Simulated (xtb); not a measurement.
C$_{3}$H$_{7}$Si (SMILES C1C[SiH]C1), doublet, geometry from GFN2-xTB.

Here is a job for xtb.
```
$ xtb mol.xyz --gfn 2 --uhf 1 --json

# file mol.xyz
11

C      0.07166054    -1.07389880     0.75107332
C      1.21647703    -0.21911639     0.17752608
Si    -0.07160241     0.97363099    -0.59501866
C     -1.14255145    -0.50388412    -0.00456330
H     -0.03171157    -0.90288341     1.82284416
H      0.21309311    -2.14337808     0.59131516
H      1.82583574    -0.77478368    -0.53242339
H      1.88638902     0.18932069     0.93237250
H     -0.27982443     2.23653886     0.12751811
H     -1.99632117    -0.27937673     0.63267274
H     -1.48854371    -1.17487564    -0.78825468
```

Task: Predict the total energy from xtb with GFN2-xTB.

Result: -11.6262 Eh

Task: What is the computed partial charges in atom order (GFN2-xTB)?

Result: C1 -0.05, C2 -0.15, Si3 0.37, C4 -0.15, H5 0.01, H6 0.01, H7 0.01, H8 0.00, H9 -0.07, H10 0.00, H11 0.01

Task: Give the dipole moment at the level GFN2-xTB.

Result: 0.35 D
